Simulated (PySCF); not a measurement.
Method: B3LYP-D3(BJ)/def2-TZVP // r2SCAN-D4/def2-SVP in PySCF. Isolated molecules, 0 K electronic values unless said otherwise. One relaxed conformer stands for a flexible species; it need not be the lowest. B3LYP has the VWN-RPA correlation part, as in Gaussian. 

Reference species: [Zr(Cl)4] (neutral, multiplicity 1).

```json
{
  "HOMO–LUMO gap": "6.48 eV",
  "HOMO": "-9.43 eV"
}
```

Changed species: [Zr(OCH3)4] (4 of 4 Cl replaced by OCH3; the reference has 0 of 4 Cl replaced by OCH3).

### Question
Give the shifts of the HOMO–LUMO gap and HOMO.

### Answer
the HOMO–LUMO gap increases by 0.69 eV, to 7.17 eV; the HOMO rises by 2.15 eV, to -7.28 eV.
